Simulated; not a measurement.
Values are calculated unless marked as measured or tabulated.
Minus the highest occupied eigenvalue (eV) across the periodic table, ions of charge +3 in their NIST ground configurations, period by period with the f blocks last; some elements are not shown. Level of theory: scalar-relativistic Kohn-Sham, LDA (Slater exchange, Perdew-Wang correlation), spin-unpolarised, spherical densities, finite nucleus; Fermi nuclear charge, rms radius of each element as measured or else 0.836 A^(1/3) + 0.57 fm (a radial shooting solver on a logarithmic mesh with Libxc functionals).

B 229.19  C 55.866  N 67.794  O 65.045  F 72.850  Ne 80.634
Mg 96.299  Al 104.22  Si 39.689  P 45.743  S 40.414  Cl 45.216  Ar 50.015
K 54.841  Ca 59.711  Sc 64.637  Ti 34.939  V 37.218  Cr 39.397  Mn 41.493  Fe 43.518  Co 45.481  Ni 47.391  Cu 49.252  Zn 51.071  Ga 52.851  Ge 40.897  As 44.860  Se 36.748  Br 40.163  Kr 43.550
Rb 46.934  Sr 50.330  Zr 28.378  Nb 30.792  Mo 33.113  Tc 35.366  Ru 37.569  Rh 39.732  Pd 41.865  Ag 43.973  Cd 46.061  In 48.132  Sn 36.454  Sb 39.394  Te 31.985  I 34.619  Xe 37.210
Cs 39.782  Ba 42.348  Lu 36.574  Hf 27.426  Ta 29.455  W 31.438  Re 33.384  Os 35.300  Ir 37.192  Pt 39.065  Au 40.922  Hg 42.767  Tl 44.603  Pb 37.963  Bi 40.457  Po 30.382  At 32.670  Rn 34.904
Fr 37.107  Ra 39.291  Lr 37.855  Rf 28.406  Db 27.717  Sg 29.487  Bh 31.217  Hs 33.814
La 44.915  Ce 28.986  Pr 30.127  Nd 31.119  Pm 31.990  Sm 32.757  Eu 33.436  Gd 34.036  Tb 34.566  Dy 35.032  Ho 35.440  Er 35.795  Tm 36.100  Yb 36.358
Ac 41.465  Th 22.946  Pa 24.520  U 25.971  Np 27.325  Pu 28.601  Am 29.812  Cm 30.966  Bk 32.069  Cf 33.128  Es 34.145  Fm 35.124  Md 36.068  No 36.977

Time and hardware: 102 timed runs behind this needed 0.04 to 5.1 s of wall time each (median 0.15 s), on one thread (processor not recorded).
